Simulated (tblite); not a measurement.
Compound: C₆H₁₄OSi.
Z-matrix (Å and degrees, GFN2-xTB geometry), rows numbered from 1:
```
C 
C   1  1.5050
O   2  1.2108  1  122.13
Si  2  1.9263  1  117.71  3  -178.84
C   4  1.9208  2  106.88  1   106.38
C   5  1.5294  4  109.78  2  -173.04
C   5  1.5304  4  109.52  2    67.07
C   5  1.5316  4  110.58  2   -52.84
H   1  1.0878  2  109.25  3   125.03
H   1  1.0882  2  108.38  3  -117.82
H   1  1.0879  2  111.42  3     3.13
H   4  1.4627  2  108.55  1  -134.02
H   4  1.4690  2  108.38  1   -12.92
H   6  1.0898  5  110.41  4  -178.84
H   6  1.0877  5  110.88  4   -58.98
H   6  1.0879  5  110.88  4    61.16
H   7  1.0901  5  110.41  4  -177.81
H   7  1.0881  5  110.83  4    62.37
H   7  1.0879  5  110.87  4   -57.83
H   8  1.0899  5  110.19  4  -178.27
H   8  1.0885  5  110.81  4    62.36
H   8  1.0889  5  111.24  4   -58.53
```

Level: GFN2-xTB in tblite, geometry and Hessian alike; calculated harmonic values, unscaled, isolated species. Against measured fundamentals such values can be off by several per cent, at times by over 20. Modes of hydrogen on silicon can be 10 to 20 % off. One conformer, not necessarily the lowest.

Harmonic wavenumbers (cm⁻¹): 34.8, 48.3, 84.6, 130.7, 213.9, 215.6, 231.1, 240.9, 262.2, 274.2, 347.9, 371.1, 380.4, 408.6, 454.9, 507.5, 575.9, 611.6, 630.1, 709.8, 757.3, 887.6, 947.9, 965.9, 967.1, 971.8, 973.5, 1034.0, 1035.8, 1132.2, 1220.8, 1223.0, 1230.3, 1357.1, 1410.9, 1414.2, 1434.2, 1450.5, 1453.5, 1497.9, 1498.4, 1500.3, 1511.9, 1514.7, 1517.1, 1727.5, 2218.9, 2274.4, 2998.5, 3000.1, 3006.0, 3013.9, 3020.3, 3023.3, 3025.0, 3026.3, 3028.4, 3034.1, 3035.3, 3036.0.

A = 2624, B = 1049, C = 1012 MHz; mass 130.081 u (most abundant isotopes); point group C1, symmetry number 1.

Task: What is the zero-point energy?

Result: ½Σν̃ = 40055 cm⁻¹ = 479.16 kJ/mol.

Task: Entropy at 400 K, 1 bar (ideal gas, RRHO, classical rotation)?

Result: Translation 175.68, rotation 125.57, vibration 205.32: S = 506.6 J/(mol K).

Task: And Cp and H(400 K) − H(0)?

Result: Cp = 231.85 J/(mol K), of which vibrations give 198.60 (their classical limit is 60 R = 498.9); H(400 K) − H(0) = 55.25 kJ/mol without the zero-point energy, 41.95 from vibrations.

Task: Blend soft modes into free rotors: weight 1/[1 + (100 cm⁻¹/ν̃)⁴] for the oscillator and the rest for a rotor with moment μB/(μ + B), μ = h/(8π²ν), B = 10⁻⁴⁴ kg m². What vibrational entropy results?

Result: 187.45 J/(mol K) in place of 205.32, which changes −T·S at 400 K by +7.15 kJ/mol.

Task: Which modes carry the vibrational entropy at 400 K?

Result: 34.8 cm⁻¹: 25.60; 48.3 cm⁻¹: 22.88; 84.6 cm⁻¹: 18.24; 130.7 cm⁻¹: 14.67; 213.9 cm⁻¹: 10.70; 215.6 cm⁻¹: 10.63 J/(mol K); the other 54 give 102.61 together.

Task: What must be added to the electronic energy to get the Gibbs energy at 400 K and 1 bar?

Result: ZPE + [H(400 K) − H(0)] − T·S = 479.16 + 55.25 − 202.63 = 331.78 kJ/mol.

Hindered rotation and anharmonicity are outside this model. Other conformers, if any are populated, would add a mixing term that is left out. The structure is chiral; the term R ln 2 for an equal mix with its mirror image is left out.

Run time: the GFN2-xTB harmonic vibrations run behind this (22 atoms in its input) took 1.6 s (wall time) on one thread of Arm Neoverse N1. The host was shared, so the time is rough.
